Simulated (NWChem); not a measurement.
System: BH$_{3}$SF$_{2}$; SMILES of its parts FBF.S

The following NWChem deck was run.

```
start job
memory heap 200 mb stack 900 mb global 1100 mb
geometry units angstroms noautoz
  B     -0.001749    -1.108133     0.547868
  H      0.031487    -0.924233     1.734315
  F      1.107556    -1.317742    -0.140256
  F     -1.148080    -1.314521    -0.077719
  S     -0.017706     1.732146    -0.040793
  H      0.930150     1.510428    -0.975893
  H     -1.018821     1.509329    -0.918355
end
basis spherical
  * library sto-3g
end
dft
  xc xtpss03 ctpss03
  iterations 150
  mulliken
end
task dft energy
```

Structure relaxed at the PBE0/def2-SVP level.

Q: Predict the main results of this run. (TPSS/STO-3G.) Quantities: basis functions; energy (Ha); highest occupied level (eV); orbital gap (eV); dipole (D).

A: 
```
Quantity                      Result
---------------------------  -------
number of basis functions         27
energy (Ha)                  -617.05
highest occupied level (eV)    -3.20
orbital gap (eV)                6.85
dipole (D)                      1.67
```
